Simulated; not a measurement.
The astatine ion At38+, configuration [Kr] 4d10 4f1.

Calculated with a radial shooting solver on a logarithmic mesh with Libxc functionals: Dirac Kohn-Sham, relativistic LDA (MacDonald-Vosko exchange, VWN5 correlation), spin-unpolarised, spherical densities, finite nucleus; open shells fill j = l - 1/2 first; Fermi nuclear charge, rms radius 5.5391 fm.

Energy parts (eV):
| part | energy |
|---|---|
| total | -599337.44 |
| kinetic | 707384.52 |
| electron-nucleus | -1447761.92 |
| Hartree | 148882.06 |
| exchange-correlation | -7842.10 |

Orbitals (lengths in bohr, moments of r in powers of bohr; r(max) is where P^2 peaks):
orbital  occ.  eigenvalue (eV)       <r^4>      <r>    r(max)  small-component weight
1s1/2       2        -96515.87   3.011e-07  0.01537  0.009354                1.05e-01
2s1/2       2        -18782.32  0.00004241  0.06388   0.05483                2.44e-02
2p1/2       2        -18140.09  0.00002474  0.05220   0.03983                2.46e-02
2p3/2       4        -15579.17  0.00004148  0.06145   0.04786                2.14e-02
3s1/2       2        -5756.912    0.001479   0.1652    0.1539                8.38e-03
3p1/2       2        -5465.554    0.001267   0.1557    0.1431                8.32e-03
3p3/2       4        -4880.620    0.001830   0.1720    0.1590                7.42e-03
3d3/2       4        -4404.668    0.001175   0.1490    0.1230                7.29e-03
3d5/2       6        -4280.921    0.001309   0.1539    0.1273                7.05e-03
4s1/2       2        -2396.977     0.02486   0.3436    0.3342                3.37e-03
4p1/2       2        -2268.300     0.02475   0.3403    0.3294                3.29e-03
4p3/2       4        -2094.536     0.03310   0.3672    0.3570                2.98e-03
4d3/2       4        -1887.377     0.03170   0.3574    0.3413                2.83e-03
4d5/2       6        -1851.814     0.03425   0.3650    0.3490                2.75e-03
4f5/2       1        -1598.156     0.02667   0.3371    0.2877                2.48e-03
4f7/2       0        -1587.951     0.02755   0.3404    0.2907                2.45e-03

The highest occupied level is 4f5/2 at -1598.2 eV. Summed over all electrons, <r^2> = 3.331 bohr^2, which gives a Langevin (diamagnetic) susceptibility term of -2.64 x 10^-6 cm^3/mol. The electron density at the nucleus is 3.444e+06 e/bohr^3.

Timing: the calculation behind this needed 0.08 s on one thread (processor not recorded).
